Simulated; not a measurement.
Intended: propyl chloride (C₃H₇Cl), singlet, at a GFN2-xTB geometry, PBE0/6-31G run with an electronic-structure code.

Here is a job for the program.
Input:
```yaml
crystal:
  periodic: [false, false, false]
  atoms:
    - {symbol: C, position_ang: [0.89556841, -0.62693231, 0.00894819]}
    - {symbol: C, position_ang: [2.36249557, -0.21115776, 0.02829502]}
    - {symbol: C, position_ang: [-0.00837571, 0.59425323, 0.00182904]}
    - {symbol: H, position_ang: [0.67244806, -1.23599530, 0.88678452]}
    - {symbol: H, position_ang: [0.69409767, -1.23025825, -0.87803793]}
    - {symbol: H, position_ang: [3.00106085, -1.09029661, 0.03327060]}
    - {symbol: Cl, position_ang: [-1.72614612, 0.10884623, -0.02082132]}
    - {symbol: H, position_ang: [2.60373276, 0.38459165, -0.84900501]}
    - {symbol: H, position_ang: [2.58209192, 0.37885692, 0.91510288]}
    - {symbol: H, position_ang: [0.13553048, 1.19997169, 0.89678449]}
    - {symbol: H, position_ang: [0.15739271, 1.20576508, -0.88537060]}
basis:
  gaussian:
    orbital: 6-31G
hamiltonian:
  xc: pbe0
```

It wrote (shortened):

```
Error: YAML parse error: error: line 17 column 5: unknown field `orbital`, expected one of orbitals, fitting, final_grid, nuclear_model, ghost_atoms, point_charges, symmetry_tolerance_ang, pivot_positions_ang, initial_orbitals, maximum_overlap, occupation
  --> <input>:17:5
   |
15 | basis:
16 |   gaussian:
17 |     orbital: 6-31G
   |     ^ unknown field `orbital`, expected one of orbitals, fitting, final_grid, nuclear_model, ghost_atoms, point_charges, symmetry_tolerance_ang, pivot_positions_ang, initial_orbitals, maximum_overlap, occupation
18 | hamiltonian:
19 |   xc: pbe0
   |
```

Question: Find the mistake and give the fix.

Answer: A key is misspelt. The program stops before any SCF cycle: `Error: YAML parse error: error: line 17 column 5: unknown field 'orbital', expected one of orbitals, fitting, final_grid, nuclear_model, ghost_atoms, point_charges, symmetry_tolerance_ang, pivot_positions_ang, initial_orbitals, maximum_overlap, occupation`. Mend: orbitals.
Input:
```diff
   gaussian:
-    orbital: 6-31G
+    orbitals: 6-31G
 hamiltonian:
```
The mended run converges to -578.37414 Eh.
